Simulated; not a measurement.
Isolated molecules relaxed with PBE0-D4/def2-TZVP; ΔE leaves out vibrations. CCSD(T)/CBS is the MP2 limit (def2-TZVPP, def2-QZVPP) plus CCSD(T) − MP2 in def2-TZVPP, frozen cores. Functionals use def2-TZVPP. B3LYP here is the variant with VWN-RPA as its local correlation; programs differ in this. For Ga outer-core shells are correlated without core-valence functions, which leaves a few kJ/mol of doubt a bond. Scalar relativity is left out up to krypton. Each species was taken in one conformer, which may not be the lowest.

`C=COCc1ccccc1` + `[F][GaH2]` → `C=[CH][GaH][F]` + `OCc1ccccc1`  (formal exchange of groups at a C–O bond)

`C=COCc1ccccc1`:

```xyz
20

C    -1.328    2.365   -2.989
C    -1.297    1.157   -2.444
O    -0.620    0.886   -1.308
C    -0.698   -0.465   -0.872
C     0.092   -0.611    0.389
C     1.443   -0.933    0.340
C     2.183   -1.043    1.507
C     1.576   -0.831    2.735
C     0.228   -0.508    2.793
C    -0.509   -0.400    1.624
H    -1.888    2.525   -3.900
H    -0.804    3.201   -2.543
H    -1.823    0.314   -2.889
H    -1.747   -0.733   -0.698
H    -0.299   -1.125   -1.651
H     1.917   -1.097   -0.622
H     3.236   -1.296    1.457
H     2.153   -0.919    3.649
H    -0.251   -0.343    3.752
H    -1.563   -0.146    1.668
```

`[F][GaH2]`:

Cartesian coordinates in Å:
```
F -1.378 0.764 -0.429
Ga 0.106 -0.059 0.033
H 0.387 -1.353 -0.783
H 0.885 0.648 1.179
```

`C=[CH][GaH][F]`:

Cartesian coordinates in Å:
```
C 0.805 -1.140 -0.371
C 0.287 0.065 -0.599
Ga -0.866 0.917 0.702
F -1.460 2.514 0.253
H 0.605 -1.693 0.545
H 1.456 -1.639 -1.086
H 0.524 0.568 -1.534
H -1.352 0.408 2.090
```

`OCc1ccccc1`:

Z-matrix (Å, degrees):
```
C
C 1 1.505
O 1 1.410 2 113.8
H 1 1.094 2 109.9 3 117.8
H 1 1.098 2 109.3 3 -125.2
C 2 1.390 1 120.6 3 144.1
C 2 1.392 1 120.5 3 -36.8
H 3 0.961 1 108.0 2 -55.7
C 6 1.387 2 120.7 1 178.6
H 6 1.086 2 119.4 1 -1.7
C 7 1.386 2 120.5 1 -179.0
H 7 1.084 2 119.1 1 1.5
C 9 1.386 6 120.0 2 0.5
H 9 1.084 6 119.9 2 179.9
H 11 1.084 7 119.8 2 -179.9
H 13 1.084 9 120.2 6 179.6
```

| level | ΔE (kJ/mol) | difference from CCSD(T)/CBS |
| --- | --- | --- |
| r2SCAN-D4 | -47.2 | 15.1 |
| B3LYP-D4 | -47.6 | 14.7 |
| B2PLYP | -53.0 | 9.3 |
| r2SCAN | -48.2 | 14.1 |
| HF/def2-TZVPP | -52.0 | 10.3 |
| SCS-MP2/def2-TZVPP | -58.9 | 3.4 |
| CCSD/def2-TZVPP | -59.7 | 2.6 |
| CCSD(T)/def2-TZVPP | -58.8 | 3.5 |
| SCS-MP2/def2-QZVPP | -60.2 | 2.1 |
| CCSD/CBS(def2) | -63.2 | -0.9 |
| CCSD(T)/CBS | -62.3 | 0 |

Largest T1 diagnostic among the species: 0.014.

In def2-TZVPP, CCSD(T) changes the Hartree–Fock value by −6.8 kJ/mol (the triples alone add +0.9 kJ/mol) and MP2 changes it by −10.3 kJ/mol. From PBE to PBE0 (25 % exact exchange), in def2-TZVPP and without D4, ΔE moves by −4.6 kJ/mol.

CCSD(T)/CBS has its own doubt, a few kJ/mol and more with outer-core shells, so smaller differences from it don't rank the levels.

Wall-clock times of runs on species here (4 to 20 atoms): PBE0-D4/def2-TZVPP single point (4 runs), 1.6 to 7.5 s each on 2 to 6 threads, plus one NVIDIA H100 GPU for 2 of the runs; r2SCAN-D4/def2-TZVPP single point (4 runs), 2.8 to 7 s each on 2 to 6 threads, plus one NVIDIA H100 GPU for 2 of the runs; CCSD(T)/def2-QZVPP single point, 7 s on one NVIDIA H100 GPU, with 2 threads; MP2/def2-QZVPP single point (3 runs), 8.5 to 12 s each on 2 to 6 threads, plus one NVIDIA H100 GPU for 2 of the runs; CCSD(T)/def2-TZVPP single point (4 runs), 6.5 to 53 s each on 2 to 6 threads, plus one NVIDIA H100 GPU for 2 of the runs; PBE0-D4/def2-TZVP vibrational analysis (3 runs), 27 s to 9 min each on 2 to 4 threads, plus one NVIDIA H100 GPU for one of the runs. The processor was AMD EPYC 7R13 (where recorded). Some hosts and some GPUs were shared, so the times are rough. The program was a development build.
